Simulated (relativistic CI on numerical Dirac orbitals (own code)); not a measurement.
## What each ingredient does to the levels of Db99+

Base calculation: Dirac-Coulomb-Breit CI, orbitals from a KLI potential per configuration, model QED, unscaled Slater integrals.

Configurations in the expansion (outside the closed core 1s2): 2s2 2p2, 2s 2p3, 2p4, 2s2 2p 3s, 2s2 2p 3p, 2s2 2p 3d, 2p3 3s, 2p3 3p, 2s 2p2 3s, 2p3 3d, 2s 2p2 3p, 2s2 2p 4s, 2s 2p2 3d, 2s2 2p 4p, 2s2 2p 4d, 2s2 2p 4f. Levels of other configurations are missing.

The lowest level and the first level of each name with at least 55 % of one term (blank where a level has no safe partner in the second run):

```tsv
Level	Base (eV)	Shift (eV)
2s2 2p2 3P_0	0.0	0.0
2s2 2p2 3P_1	7864.2	+94.5
2s2 2p2 1D_2	7876.5	+119.0
2s2 2p2 3P_2	15833.9	+186.1
2s2 2p2 1S_0	15942.6	+158.1
2s 2p3 3D°_3	16293.0	+163.0
2s 2p3 3P°_0	16429.2	+94.6
2s 2p3 1D°_2	16463.5	+137.3
2s 2p3 3P°_1	16471.3	+116.0
2p4 3P_2	17044.6	+53.1
2p4 1S_0	17155.2	+24.9
2p4 3P_1	24972.5	+127.5
2p4 1D_2	24985.0	+151.9
2s2 2p 3s 3P°_0	25242.0	+132.1
```

At this charge energies of transitions that change n are usually good to better than 1 %, and those within a shell (Δn = 0) to a few per cent.

Task: One thing was changed in a second run, which moved the levels as shown. Which?
A. Breit term removed
B. P86 correlation estimate
C. configuration mixing switched off
D. only the first 3 configurations
E. QED terms removed

Result: A. Breit term removed. The Breit term mainly narrows fine-structure intervals, so removing it widens them.

LS names give the leading component of a level, which can be under half, so a name can repeat, a term be missing and a line seem to break the LS rules.

Of two timed runs behind this, the shorter took 0.8 s of wall time and the longer 2.9 s, on one thread (processor not recorded).
